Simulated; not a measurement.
Reactions of `OC([SiH3])[AsH2]`.

Isolated molecules relaxed with PBE0-D4/def2-TZVP; ΔE leaves out vibrations. CCSD(T)/CBS adds triple-zeta CCSD(T) − MP2 to the extrapolated MP2 energy (def2 sets, frozen cores). This one scheme is used for every species. DFT in def2-TZVPP. For As, Br, Se outer-core shells are correlated without core-valence functions, which leaves a few kJ/mol of doubt a bond. Scalar relativity is left out up to krypton. One conformer a species, not always the lowest.

| reaction | CCSD(T)/CBS(def2) (kJ/mol) |
| --- | --- |
| `OC([SiH3])[AsH2]` + `BCN[SiH3]` → `[SiH3]N[AsH2]` + `BCC(O)[SiH3]` | -43 |
| `OC([SiH3])[AsH2]` + `NN[SiH3]` → `N[AsH2]` + `OC([SiH3])N[SiH3]` | -120 |
| `OC([SiH3])[AsH2]` + `C=CCS` → `C=CCS[SiH3]` + `OC[AsH2]` | -68 |
| `OC([SiH3])[AsH2]` + CH₃SH → `CSC(O)[SiH3]` + `[AsH3]` | ? |
| `OC([SiH3])[AsH2]` + `[F][AlH][SH]` → `[F][Al]([SiH3])[SH]` + `OC[AsH2]` | ? |
| `OC([SiH3])[AsH2]` + HBr → `OC([SiH3])Br` + `[AsH3]` | 8 |
| `OC([SiH3])[AsH2]` + `CC(N)C=O` → `NC([AsH2])C=O` + `CC(O)[SiH3]` | 0 |
| `OC([SiH3])[AsH2]` + `CSSC` → `CS[AsH2]` + `CSC(O)[SiH3]` | -20 |
| `OC([SiH3])[AsH2]` + `[SiH3]C[SeH]` → `[SiH3]C[Se][SiH3]` + `OC[AsH2]` | ? |
| `OC([SiH3])[AsH2]` + `CNCO` → `OCN[AsH2]` + `CC(O)[SiH3]` | -32 |

**Question.** Fill in the missing values. (An estimate is asked.)

**Answer.** The program gave: `OC([SiH3])[AsH2]` + CH₃SH → `CSC(O)[SiH3]` + `[AsH3]`: +6.7 kJ/mol; `OC([SiH3])[AsH2]` + `[F][AlH][SH]` → `[F][Al]([SiH3])[SH]` + `OC[AsH2]`: -15.7 kJ/mol; `OC([SiH3])[AsH2]` + `[SiH3]C[SeH]` → `[SiH3]C[Se][SiH3]` + `OC[AsH2]`: -65.5 kJ/mol.

Largest T1 diagnostic: 0.013, for `NC([AsH2])C=O`.

Wall times of runs on species here (2 to 14 atoms): PBE0-D4/def2-TZVPP single point (26 runs), 0.35 to 9.5 s each; PBE0-D4/def2-TZVP relaxation (26 runs), 1.4 s to 2.4 min each; PBE0-D4/def2-TZVP vibrational analysis (20 runs), 3.5 s to 9.3 min each; CCSD(T)/def2-TZVPP single point (26 runs), 0.89 s to 16 min each. They ran on 2 to 4 threads of various AMD EPYC, Arm Neoverse and Intel Xeon processors (where recorded). Some hosts were shared, and the program was a development build.
